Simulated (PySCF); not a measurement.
Telling isomers of C5H12OSi2 apart by NMR

- NMR shieldings at PBE0/pcSseg-1/GIAO
- geometry from GFN2-xTB
- run in PySCF 2.14.0 with density-fitted response routines
- no relativistic terms, a single conformation, rapidly exchanging positions averaged, no solvent model

Scale: 1H, 13C against TMS (reference shieldings calculated alike). Where no couplings were computed, multiplicities follow the n + 1 count of equivalent neighbours, and m marks all less simple cases (inequivalent or close neighbours, rings, F or P nearby). Shifts are as computed. Against solution values, carbons near 30 ppm lie about +3 ppm off and those near 130 ppm about +5 ppm. Of 1211 compounds with measured shifts, 218 miss one by over three times the rms of a fit or turn the order of signals round; such compounds aren't used in these exercises.

(1) Tabulate the signals of `CC(=O)[C@@H]1C[Si@@H](C)[SiH2]1`, `C=C(C=O)[Si@H](C)[SiH2]C`, `C[SiH2][C@@H]1CC(=O)[C@@H]1[SiH3]` and their relative energies.

(2) What is the quickest way to tell CC(=O)[C@@H]1C[Si@@H](C)[SiH2]1 from C=C(C=O)[Si@H](C)[SiH2]C?

(3) What is the quickest way to tell CC(=O)[C@@H]1C[Si@@H](C)[SiH2]1 from C[SiH2][C@@H]1CC(=O)[C@@H]1[SiH3]?

(4) What is the quickest way to tell C=C(C=O)[Si@H](C)[SiH2]C from C[SiH2][C@@H]1CC(=O)[C@@H]1[SiH3]?

Answers

(1) 
```json
{"SMILES": "CC(=O)[C@@H]1C[Si@@H](C)[SiH2]1", "carbon types": "1×C 1×CH 1×CH2 2×CH3", "δC": "220.1, 46.8, 30.7, 21.5, 2.8", "δH": "5.64 (m, 1H), 4.81 (m, 1H), 4.17 (m, 1H), 3.12 (m, 1H), 2.20 (s, 3H), 1.58 (m, 1H), 1.39 (m, 1H), 0.26 (d, 3H)", "E rel. (kcal/mol)": "0.0"}
{"SMILES": "C=C(C=O)[Si@H](C)[SiH2]C", "carbon types": "1×C 1×CH 1×CH2 2×CH3", "δC": "204.4, 161.8, 152.1, -7.6, -8.7", "δH": "9.90 (s, 1H), 6.92 (m, 1H), 6.89 (m, 1H), 4.40 (m, 1H), 3.88 (m, 1H), 3.74 (m, 1H), 0.56 (m, 3H), 0.22 (d, 3H)", "E rel. (kcal/mol)": "3.7"}
{"SMILES": "C[SiH2][C@@H]1CC(=O)[C@@H]1[SiH3]", "carbon types": "1×C 2×CH 1×CH2 1×CH3", "δC": "213.1, 49.7, 48.6, 11.1, -7.7", "δH": "4.43 (m, 1H), 4.28 (m, 1H), 3.92 (d, 3H), 3.31 (m, 1H), 3.16 (m, 1H), 3.07 (m, 1H), 1.79 (m, 1H), 0.17 (m, 3H)", "E rel. (kcal/mol)": "13.2"}
```

Energies are electronic energies at PBE0/pcSseg-1 on these geometries, without zero-point or thermal terms, each for the one conformer computed, which needn't be the lowest.

(2) Both give the same number of carbon signals, with the same numbers of each carbon type, so the positions decide. The first has an sp3 CH bonded to Si, α to a carbonyl at 46.8 ppm, the second an aldehyde carbonyl carbon (CH) at 204.4 ppm. Their most deshielded carbons lie at 220.1 and 204.4 ppm. In the proton spectra the most deshielded non-exchanging signals are 5.64 (m, 1H) and 9.90 (s, 1H).

(3) Both give the same number of carbon signals, but DEPT or the intensities differ. The first has a methyl carbon α to a carbonyl (CH3) at 30.7 ppm, the second an sp3 CH bonded to Si at 11.1 ppm. Their most deshielded carbons lie at 220.1 and 213.1 ppm. In the proton spectra the most deshielded non-exchanging signals are 5.64 (m, 1H) and 4.43 (m, 1H).

(4) Both give the same number of carbon signals, but DEPT or the intensities differ. The first has an aldehyde carbonyl carbon (CH) at 204.4 ppm, the second an sp3 CH2 α to a carbonyl at 49.7 ppm. Their most deshielded carbons lie at 204.4 and 213.1 ppm. In the proton spectra the most deshielded non-exchanging signals are 9.90 (s, 1H) and 4.43 (m, 1H).

Run times: 3 timed runs behind this (PBE0/pcSseg-1 NMR shielding; inputs of 20 atoms) needed 66 s to 3.1 min of wall time each, on one thread of Arm Neoverse N1 or Intel Xeon at 2.5 GHz. The hosts were shared with other jobs, which can slow a run.
